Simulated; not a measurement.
Results of a calculation; reference values are marked as such.
Ba13+, 43 electrons, occupied as [Kr] 4d7 (the NIST ground configuration).

Level of theory: scalar-relativistic Kohn-Sham, PBE, spin-polarised, spherical densities, finite nucleus; open shells are filled with parallel spins first (spin-orbit coupling, left out, can overturn this in heavy ions); Fermi nuclear charge, rms radius 4.8378 fm (a radial shooting solver on a logarithmic mesh with Libxc functionals).

Energy parts (eV):
| part | energy |
|---|---|
| total | -219863.31 |
| kinetic | 232168.80 |
| electron-nucleus | -521335.25 |
| Hartree | 74446.00 |
| exchange-correlation | -5142.87 |

Orbitals (lengths in bohr, moments of r in powers of bohr):
orbital  occ.  eigenvalue (eV)      <r>      <r^4>
1s up       1        -37511.25  0.02558  2.074e-06
1s down     1        -37511.24  0.02558  2.074e-06
2s up       1        -6142.429   0.1097  0.0003463
2s down     1        -6140.953   0.1097  0.0003463
2p up       3        -5534.658  0.09617  0.0002521
2p down     3        -5533.512  0.09616  0.0002520
3s up       1        -1489.613   0.2914    0.01425
3s down     1        -1488.915   0.2913    0.01422
3p up       3        -1294.774   0.2892    0.01487
3p down     3        -1293.977   0.2891    0.01483
3d up       5        -1012.682   0.2656    0.01247
3d down     5        -1011.430   0.2655    0.01243
4s up       1        -476.6114   0.6563     0.3348
4s down     1        -472.3028   0.6563     0.3358
4p up       3        -411.6378   0.6883     0.4178
4p down     3        -407.3575   0.6888     0.4204
4d up       5        -316.3663   0.7374     0.5934
4d down     2        -312.2022   0.7391     0.6021

The highest occupied level is 4d down at -312.20 eV. Spin moment in Bohr magnetons: 3. The electron density at the nucleus is 3.342e+05 e/bohr^3 (large components only). For comparison, the ionisation energy in NIST's Atomic Spectra Database is 325 eV (theoretical). In exact Kohn-Sham theory the highest level is minus the ionisation energy, but local and semilocal functionals leave it too shallow, through self-interaction and a potential that decays too fast; potentials with the right tail come closer.

Cost: the run behind this took 0.22 s of wall time on one thread (processor not recorded).
